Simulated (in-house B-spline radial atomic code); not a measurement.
Whole-atom quantities along the 50-electron series, configuration [Kr] 4d10 4f4. Breit and QED terms are first order and not part of the total energy; the density at the nucleus is averaged over the nuclear charge. Computed with an all-electron radial atomic-structure program (B-spline basis): Dirac-Hartree-Fock, average of the configuration, finite nuclei.

```csv
ion,Z,E/Z² (Eh),Σ<r²> (bohr²),n(0)/Z³ (bohr⁻³),Lamb diamagnetic shielding (ppm),repulsion over attraction,Breit energy (eV),self-energy (eV),vacuum polarisation (eV),Dirac less non-relativistic energy (Eh)
Po34+,84,-3.0633,4.0063,4.8617,11091.2,0.10319,711.15,628.86,-131.18,-1552.48
At35+,85,-3.0789,3.8599,5.0981,11294.6,0.10188,741.33,660.05,-139.81,-1640.38
Rn36+,86,-3.0944,3.7212,5.269,11500.3,0.10059,772.44,692.57,-148.83,-1732
Fr37+,87,-3.1101,3.5897,5.5174,11709.6,0.099315,804.57,726.54,-158.56,-1828.27
Ra38+,88,-3.1257,3.465,5.7693,11922.1,0.098052,837.73,762.02,-168.88,-1928.96
Ac39+,89,-3.1414,3.3465,6.0788,12138.4,0.0968,871.96,799.09,-179.96,-2034.57
Th40+,90,-3.1571,3.2337,6.3107,12357.4,0.095568,907.21,837.8,-191.51,-2144.48
Pa41+,91,-3.173,3.1265,6.6796,12581.2,0.094339,943.66,878.29,-204.13,-2260.2
U42+,92,-3.1888,3.0243,6.9105,12807.4,0.093134,981.14,920.57,-217.12,-2380.21
Np43+,93,?,?,?,?,?,?,?,?,?
Pu44+,94,?,?,?,?,?,?,?,?,?
Am45+,95,-3.2369,2.745,7.9968,13513.8,0.089568,1100.99,1059.66,-262.25,-2775.9
Cm46+,96,?,?,?,?,?,?,?,?,?
Bk47+,97,-3.2696,2.5789,8.9574,14009.2,0.087234,1187.4,1163.35,-297.95,-3071.35
Cf48+,98,-3.2861,2.5012,9.4154,14263.9,0.086085,1232.61,1218.68,-317.38,-3228.67
```

Fill in the row of Np43+.

E/Z² (Eh): -3.2048; Σ<r²> (bohr²): 2.9268; n(0)/Z³ (bohr⁻³): 7.3456; Lamb diamagnetic shielding (ppm): 13039.5; repulsion over attraction: 0.091928; Breit energy (eV): 1019.93; self-energy (eV): 964.88; vacuum polarisation (eV): -231.51; Dirac less non-relativistic energy (Eh): -2506.92.

Fill in the row of Pu44+.

E/Z² (Eh): -3.2207; Σ<r²> (bohr²): 2.8338; n(0)/Z³ (bohr⁻³): 7.6081; Lamb diamagnetic shielding (ppm): 13273.9; repulsion over attraction: 0.090746; Breit energy (eV): 1059.8; self-energy (eV): 1011.19; vacuum polarisation (eV): -246.23; Dirac less non-relativistic energy (Eh): -2638.07.

Fill in the row of Cm46+.

E/Z² (Eh): -3.2532; Σ<r²> (bohr²): 2.6601; n(0)/Z³ (bohr⁻³): 8.5003; Lamb diamagnetic shielding (ppm): 13759.4; repulsion over attraction: 0.088393; Breit energy (eV): 1143.56; self-energy (eV): 1110.37; vacuum polarisation (eV): -279.65; Dirac less non-relativistic energy (Eh): -2920.63.

With what power of Z does the column «vacuum polarisation (eV)» change over this range?

A fit of the logarithm of its size against log Z from Z = 84 to 98 has slope 5.73.

Time and hardware: 30 timed runs behind this took 0.05 to 1.4 s of wall time each (median 0.36 s), on one thread (processor not recorded).
